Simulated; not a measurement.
Neutral fluorine, 9 electrons, occupied as [He] 2s2 2p5. Method: scalar-relativistic Kohn-Sham, LDA (Slater exchange, VWN5 correlation), spin-polarised, spherical densities, finite nucleus; open shells are filled with parallel spins first; Fermi nuclear charge, rms radius 2.8976 fm; computed with a radial shooting solver on a logarithmic mesh with Libxc functionals.

Local quantities along the radius. ELF = 1/(1 + alpha^2) is the electron localisation function; alpha = (tau - tau_W)/tau_unif compares the Pauli kinetic energy density with that of the uniform gas (summed over spins); r v_xc is r times the local exchange-correlation potential of spin up (hartree bohr); s = |grad rho|/(2 (3 pi^2)^(1/3) rho^(4/3)) is the reduced gradient; -r V(r) is the screened charge that the Kohn-Sham potential of spin up presents (atomic units). tau is taken from the large components.

r (bohr)    ELF     alpha    r v_xc       s  -r V(r)
0.008548  1.000  0.004540  -0.06242  0.4104    8.837
0.01131   1.000  0.004839  -0.08122  0.4144    8.783
0.01509   1.000  0.005294   -0.1059  0.4215    8.710
0.01996   1.000  0.005957   -0.1361  0.4320    8.614
0.02641   1.000  0.006978   -0.1733  0.4471    8.488
0.03494   1.000  0.008618   -0.2180  0.4684    8.323
0.04661   1.000   0.01153   -0.2716  0.4995    8.102
0.06166   1.000   0.01684   -0.3291  0.5426    7.828
0.08159   0.999   0.02787   -0.3882  0.6046    7.488
0.1088    0.997   0.05548   -0.4435  0.6978    7.065
0.144     0.983    0.1332   -0.4830  0.8293    6.582
0.1905    0.864    0.3969   -0.5010  0.9980    6.027
0.2541    0.365     1.320   -0.5020   1.091    5.379
0.3362    0.137     2.514   -0.5214  0.7721    4.688
0.4448    0.289     1.570   -0.5998  0.3574    3.958
0.5886    0.679    0.6871   -0.7120  0.3487    3.191
0.785     0.837    0.4415   -0.8036  0.5018    2.401
1.039     0.852    0.4176   -0.8329  0.7031    1.721
1.374     0.787    0.5199   -0.7923  0.9911    1.199
1.833     0.588    0.8370   -0.6869   1.484   0.8296
2.425     0.269     1.651   -0.5446   2.389   0.5831
3.209     0.060     3.974   -0.3888   4.332   0.3960
4.28      0.006     12.66   -0.2390   9.489   0.2398
5.663     0.000     56.52   -0.1229   25.34   0.1230

On this mesh the ELF has minima near r = 0.34 bohr, which separate the shells, and maxima near 0.90 (0.85).

Cost: the calculation behind this took 0.14 s on one thread of Intel Xeon Platinum 8259CL. The host was shared with other jobs, which can slow a run.
